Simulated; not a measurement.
Reaction (redistribution): `C[Si](N)(O)Cl` + `BCN[SiH3]` → `N[SiH](O)Cl` + `BCN[SiH2]C`

Program: an electronic-structure code. Geometries: PBE0-D4/def2-TZVP. ΔE: electronic, gas phase. CCSD(T)/CBS adds triple-zeta CCSD(T) − MP2 to the extrapolated MP2 energy (def2 sets, frozen cores). Functionals use def2-TZVPP. B3LYP here is the variant with VWN-RPA as its local correlation; programs differ in this. Each species was taken in one conformer, which may not be the lowest.

```
         level  ΔE (kJ/mol)
           PBE          7.1
         B3LYP          7.1
MP2/def2-TZVPP          7.1
 MP2/CBS(def2)          6.8
```

What does CCSD(T)/CBS give? (An estimate is asked.)

The calculation gave: +7.0 kJ/mol. The listed levels differ from it by 0.1, 0.1, 0.1, -0.2 kJ/mol.

Largest T1 diagnostic among the species: 0.011.

CCSD(T)/CBS has its own doubt, a few kJ/mol and more with outer-core shells, so smaller differences from it don't rank the levels.

Wall-clock times of runs on species here: CCSD(T)/def2-TZVPP single point (4 runs), 99 s to 18 min each. They ran on 2 to 4 threads of Arm Neoverse V1 or Intel Xeon 6975P-C (where recorded). Some shared hosts; development build.
